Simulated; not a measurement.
The numbers below are computed, except where a source is named.
Kinetic energies: the exact non-interacting value of the Kohn-Sham orbitals and orbital-free approximations, as 100 (|E| - |E exact|)/|E exact|, negative where the magnitude is too small. Species: I2+ [Kr] 4d10 5s2 5p3; Ce4+ [Xe]; Pa23+ [Xe] 4f14; Gd3+ [Xe] 4f7. Code: a radial shooting solver on a logarithmic mesh with Libxc functionals. Model: non-relativistic Kohn-Sham, PBE, spin-polarised, spherical densities, point nucleus. Every spin shell is full or empty, so the densities are truly spherical. Functionals are evaluated on that one density, not self-consistently.

functional           I2+     Ce4+    Pa23+     Gd3+
exact (hartree)  6916.48  8563.65  24811.6  10819.0
Thomas-Fermi       -5.21    -5.12    -4.45    -4.99
TF + vW           +35.57   +34.50   +29.79   +33.31
LC94               +0.06    +0.01    +0.04    -0.01
APBEK              +0.11    +0.06    +0.06    +0.03
revAPBEK           +0.28    +0.22    +0.19    +0.19
Perdew 92          -0.67    -0.71    -0.64    -0.73
Thakkar            -0.60    -0.67    -0.79    -0.73
Pearson            -0.91    -0.93    -0.80    -0.92
LKT               +18.76   +18.10   +15.36   +17.38
Ernzerhof          -0.41    -0.47    -0.45    -0.49

Run times: 4 timed runs behind this took 0.21 to 0.25 s of wall time each, on one thread of Arm Neoverse V2. The hosts were shared, so the times are rough.
